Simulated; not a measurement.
Computed with an electronic-structure code on PBE0-D4/def2-TZVP structures; ΔE is electronic, products minus reactants. CBS: MP2 limit from def2 TZ/QZ plus the TZ coupled-cluster correction, frozen cores. This one scheme is used for every species. One conformer a species, not always the lowest.

Reaction (formal exchange of groups at a C–C bond): `C#C[SiH2]CC` + SiH₄ → `C#C[SiH2]C[SiH3]` + CH₄

```json
{"species": "`C#C[SiH2]CC`", "CCSD(T)/CBS(def2) energy (Eh)": "-446.05603"}
{"species": "SiH₄", "CCSD(T)/CBS(def2) energy (Eh)": "-291.46306"}
{"species": "`C#C[SiH2]C[SiH3]`", "CCSD(T)/CBS(def2) energy (Eh)": "-697.07996"}
{"species": "CH₄", "CCSD(T)/CBS(def2) energy (Eh)": "-40.46206"}
```

**Question.** Work out ΔE.

**Answer.** ΔE = (-697.07996) + (-40.46206) − (-446.05603) − (-291.46306) = -0.02293 Eh = -60.2 kJ/mol.

Largest T1 diagnostic among the species: 0.012.

In def2-TZVPP, CCSD(T) changes the Hartree–Fock value by −4.8 kJ/mol (the triples alone add −1.0 kJ/mol) and MP2 changes it by −8.3 kJ/mol.

Wall-clock times of runs on species here: CCSD(T)/def2-TZVPP single point (4 runs), 0.55 s to 3.5 min each. They ran on 2 to 4 threads of Arm Neoverse V1 or Arm Neoverse V2 (where recorded). Some shared hosts; development build.
